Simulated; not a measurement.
He I, configuration [He].

Calculated with a radial shooting solver on a logarithmic mesh with Libxc functionals: scalar-relativistic Kohn-Sham, PBE, spin-unpolarised, spherical densities, point nucleus.

Energy parts (hartree):
part                    energy
total                 -2.89307
kinetic                2.85634
electron-nucleus      -6.73004
Hartree                2.02686
exchange-correlation  -1.04623

Orbitals (lengths in bohr, moments of r in powers of bohr):
orbital,occ.,eigenvalue (hartree),<1/r>
1s,2,-0.57931,1.683

The highest occupied level is 1s at -15.764 eV. Summed over all electrons, <r^2> = 2.509 bohr^2, which gives a Langevin (diamagnetic) susceptibility term of -1.99 x 10^-6 cm^3/mol. The density falls to 0.001 e/bohr^3 at r = 2.56 bohr.

Cost: the calculation behind this took 2.7 s of wall time on one thread (processor not recorded).
